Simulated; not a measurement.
Cr(CO)6 (CrC₆O₆), relaxed as a singlet with RKS PBE-D4/def2-SVP, starting from the GFN2-xTB geometry. Force threshold 0.03 eV/Å.

The restricted singlet is unstable towards broken spin symmetry in Hartree–Fock (as tested in another run); at PBE-D4/def2-SVP this wasn't settled.

Start:

```xyz
13

Cr    0.000    0.005   -0.002
C    -1.327    1.338    0.010
O    -2.135    2.146    0.026
C     1.321   -1.333   -0.011
O     2.119   -2.152   -0.020
C    -0.513   -0.502   -1.739
O    -0.822   -0.820   -2.793
C     0.515    0.503    1.736
O     0.828    0.802    2.795
C    -1.229   -1.222    0.718
O    -1.971   -1.972    1.157
C     1.232    1.232   -0.721
O     1.982    1.975   -1.158
```

```tsv
step	energy (eV)	largest force component (eV/Å)	SCF passes
1	-46886.5594	1.674	23
2	-46886.6381	0.078	22
3	-46886.6396	0.042	22
4	-46886.6397	0.005	22
```

Force components are those of the run's own axes.

End:

Cartesian coordinates in Å:
```
Cr 0.000 0.002 -0.001
C -1.335 1.345 0.010
O -2.152 2.165 0.019
C 1.333 -1.343 -0.010
O 2.146 -2.167 -0.017
C -0.519 -0.505 -1.750
O -0.835 -0.818 -2.818
C 0.520 0.505 1.749
O 0.838 0.811 2.819
C -1.238 -1.234 0.724
O -1.994 -1.990 1.167
C 1.240 1.237 -0.725
O 1.998 1.991 -1.167
```

By distances, no bond broke or formed. The bond that changes most is C2–O3, from 1.14 to 1.16 Å (atoms count from 1).

No frequencies were taken in this run, so the end may be a saddle point.

Hardware: 4 threads of Intel Xeon Platinum 8259CL on a shared host. Wall time 14 s.
